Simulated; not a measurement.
C2H4INSi can be A, `I[SiH]1C=CN1`, or B, `I[SiH2]C1=NC1`.

Isolated molecules relaxed with PBE0-D4/def2-TZVP; ΔE leaves out vibrations. CCSD(T)/CBS adds triple-zeta CCSD(T) − MP2 to the extrapolated MP2 energy (def2 sets, frozen cores). Functionals use def2-TZVPP. B3LYP here is the variant with VWN-RPA as its local correlation; programs differ in this. Elements past krypton have def2 core potentials. For I outer-core shells are correlated without core-valence functions, which leaves a few kJ/mol of doubt a bond. Each species was taken in one conformer, which may not be the lowest.

Q: Which is lower in electronic energy at CCSD(T)/CBS, and by how much? (Best estimate.)

A: The calculation gave: A, by 36.1 kcal/mol.

Q: Give E(B) − E(A) in kcal/mol with CCSD(T)/def2-TZVPP, CCSD/def2-TZVPP, r2SCAN-D4, MP2/def2-TZVPP, PBE-D4, B3LYP-D4, B2PLYP. (Best estimate.)

A: The calculation gave: CCSD(T)/def2-TZVPP 34.1, CCSD/def2-TZVPP 34.3, r2SCAN-D4 36.5, MP2/def2-TZVPP 35.3, PBE-D4 34.9, B3LYP-D4 34.9, B2PLYP 34.6. None reverses the order clearly.

Largest T1 diagnostic: 0.011.

From PBE to PBE0 (25 % exact exchange), in def2-TZVPP and without D4, E(B) − E(A) moves by +2.2 kcal/mol. The D4 term adds +0.9 kcal/mol with B3LYP and +0.4 kcal/mol with PBE0; it sums over pairs of atoms, weighted by their polarisabilities, and B3LYP, whose exchange is more repulsive, gets the larger term.

Wall-clock times of runs on species here (9 atoms): PBE-D4/def2-TZVPP single point (2 runs), 2.8 to 3 s each; B3LYP-D4/def2-TZVPP single point (2 runs), 5.5 to 6 s each; r2SCAN-D4/def2-TZVPP single point (2 runs), 6 s each; CCSD(T)/def2-TZVPP single point (2 runs), 3.7 to 4 min each. They ran on 4 threads of Arm Neoverse V1. The hosts were shared, and the program was a development build.
